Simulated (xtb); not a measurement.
The xtb input:
```
$ xtb mol.xyz --gfn 2 --uhf 1 --opt vtight --json

# file mol.xyz
6

Si    -0.56306099    -0.00417404    -0.02655029
As     1.54840325     0.93113783    -0.09766005
H     -0.86474155    -0.69599083     1.18981177
H     -1.46748067     1.08648652    -0.00741962
H     -0.83850517    -0.80768960    -1.15995335
H      2.19183901    -0.49691982     0.01144364
```

**Question.** What is the computed total energy at the end of the optimisation (GFN2-xTB (xtb))?

**Answer.** -6.0938 Eh

**Question.** What dipole moment does GFN2-xTB give?

**Answer.** 0.37 D
